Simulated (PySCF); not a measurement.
Computed IR spectrum (relative IR intensity) of a molecule C6H6O. The structure is a stationary point at B3LYP-D3(BJ)/def2-SVP. The values are those of a single conformer. Computed with B3LYP-D3(BJ)/def2-SVP (PySCF). Frequencies are harmonic and unscaled.

```csv
ν (cm⁻¹),relative intensity
312,7.4
339,12
437,29
497,14
692,54
703,46
730,11
867,12
896,27
910,39
952,12
984,55
1001,15
1062,98
1109,3.3
1229,9.4
1284,56
1302,2.5
1345,10
1425,8.4
1459,3.6
1729,14
2230,4.6
2997,25
3060,38
3133,17
3218,7.1
3471,100
```

Question: Identify the compound among the candidates.
A. C=C1CC(=C)C1=O
B. C#CC1=C(C)OC1
C. C#C/C=C1/CCO1
D. C#CCC1=COC1

Answer: D, C#CCC1=COC1
